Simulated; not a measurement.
Calculated with an electronic-structure code (gas phase, PBE0-D4/def2-TZVP geometries, no zero-point term in ΔE). CCSD(T)/CBS is the MP2 limit (def2-TZVPP, def2-QZVPP) plus CCSD(T) − MP2 in def2-TZVPP, frozen cores. Functionals use def2-TZVPP. Each species was taken in one conformer, which may not be the lowest.

Consider the redistribution: `FC([SiH3])[SiH2][SiH3]` + `BC(=C)O` → `BC(=C)[SiH2][SiH3]` + `OC(F)[SiH3]`.

CCSD(T)/CBS gives -0.15 eV.

Q: Another level gave -0.29 eV. Which?
A. HF/def2-TZVPP
B. PBE/def2-TZVPP
C. PBE0/def2-TZVPP
D. MP2/def2-TZVPP

A: A. HF/def2-TZVPP -0.29, PBE -0.03, PBE0 -0.09, MP2/def2-TZVPP -0.21 eV.

Largest T1 diagnostic among the species: 0.013.

From PBE to PBE0 (25 % exact exchange), in def2-TZVPP and without D4, ΔE moves by −0.06 eV. In def2-TZVPP, CCSD(T) changes the Hartree–Fock value by +0.13 eV (the triples alone add +0.02 eV) and MP2 changes it by +0.09 eV.

CCSD(T)/CBS has its own doubt, a few kJ/mol and more with outer-core shells, so smaller differences from it don't rank the levels.

Wall-clock times of runs on species here: PBE0-D4/def2-TZVP vibrational analysis (2 runs), 2.2 to 6.5 min each. They ran on 2 threads of Arm Neoverse V1 or Intel Xeon at 2.5 GHz. Shared hosts; development build.
